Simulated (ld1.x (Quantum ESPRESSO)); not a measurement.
# Scattering properties, TM potential for Mg

```json
{"Element": "Mg", "Generator": "ld1.x (Quantum ESPRESSO) 7.5", "Type": "norm-conserving Troullier–Martins (Kleinman–Bylander form)", "Functional": "BP86", "Relativity": "scalar-relativistic", "Frozen core": "[He]", "Valence charge": "10", "Reference configuration": "2s2 2p6 3s2 3p0", "Partial waves": "2s (bound): rc 0.55 bohr; 2p (bound): rc 0.95 bohr; 3d channel at 0.05 Ry: rc 0.90 bohr", "Local potential": "the d channel", "Core correction": "none"}
```

Occupied shells without a wave of their own: 3s. They enter only through the test configuration that unscreens the potential.

The phase is arctan(r·u′/u) with u = r·R(r), unwrapped; energies in Ry, scanned from -8 to 5 Ry. A pole is an energy at which the radial function vanishes at the test radius. The pseudo phase is shifted by a multiple of π to meet the all-electron one at the reference energy, and phase errors are pseudo minus all-electron; the curves can meet again beyond the range given. Levels narrower than the energy grid can be missing from the lists of poles.

```tsv
channel	radius (bohr)	reference energy (Ry)	poles, all-electron	poles, pseudo	unbroken range about the reference energy with phases within 0.05 rad	phase error 1 Ry above the reference energy (rad)
s	1.05	-5.88	-3.01	-3.02	the whole range	-0.000
p	1.05	-3.44	-1.06	-1.04	the whole range	+0.001
d	1.05	0.05	none	none	the whole range	+0.000
```

Phases in the s channel:

| E (Ry) | all-electron | pseudo |
| --- | --- | --- |
| -8.00 | 0.488 | 0.487 |
| -7.76 | 0.344 | 0.343 |
| -7.52 | 0.170 | 0.168 |
| -7.28 | -0.034 | -0.035 |
| -7.04 | -0.253 | -0.255 |
| -6.80 | -0.471 | -0.471 |
| -6.56 | -0.667 | -0.668 |
| -6.32 | -0.835 | -0.835 |
| -6.08 | -0.971 | -0.971 |
| -5.84 | -1.081 | -1.081 |
| -5.60 | -1.170 | -1.171 |
| -5.36 | -1.243 | -1.243 |
| -5.12 | -1.303 | -1.303 |
| -4.88 | -1.353 | -1.353 |
| -4.64 | -1.395 | -1.395 |
| -4.40 | -1.431 | -1.432 |
| -4.16 | -1.463 | -1.463 |
| -3.92 | -1.490 | -1.491 |
| -3.68 | -1.515 | -1.515 |
| -3.44 | -1.537 | -1.537 |
| -3.20 | -1.556 | -1.557 |
| -2.96 | -1.574 | -1.575 |
| -2.72 | -1.591 | -1.591 |
| -2.48 | -1.606 | -1.607 |
| -2.24 | -1.620 | -1.621 |
| -2.00 | -1.633 | -1.634 |
| -1.76 | -1.645 | -1.646 |
| -1.52 | -1.657 | -1.658 |
| -1.28 | -1.668 | -1.669 |
| -1.04 | -1.679 | -1.680 |
| -0.80 | -1.689 | -1.690 |
| -0.56 | -1.699 | -1.700 |
| -0.32 | -1.708 | -1.710 |
| -0.08 | -1.718 | -1.719 |
| 0.16 | -1.727 | -1.728 |
| 0.40 | -1.736 | -1.737 |
| 0.64 | -1.744 | -1.746 |
| 0.88 | -1.753 | -1.755 |
| 1.12 | -1.761 | -1.764 |
| 1.36 | -1.770 | -1.772 |
| 1.60 | -1.778 | -1.781 |
| 1.84 | -1.787 | -1.790 |
| 2.08 | -1.795 | -1.798 |
| 2.32 | -1.804 | -1.807 |
| 2.56 | -1.813 | -1.816 |
| 2.80 | -1.821 | -1.825 |
| 3.04 | -1.831 | -1.835 |
| 3.28 | -1.840 | -1.844 |
| 3.52 | -1.849 | -1.854 |
| 3.76 | -1.859 | -1.864 |
| 4.00 | -1.869 | -1.875 |
| 4.24 | -1.879 | -1.885 |
| 4.48 | -1.889 | -1.896 |
| 4.72 | -1.900 | -1.908 |
| 4.96 | -1.911 | -1.920 |

Run time: the run behind this needed 1.8 s of wall time on one thread (processor not recorded).
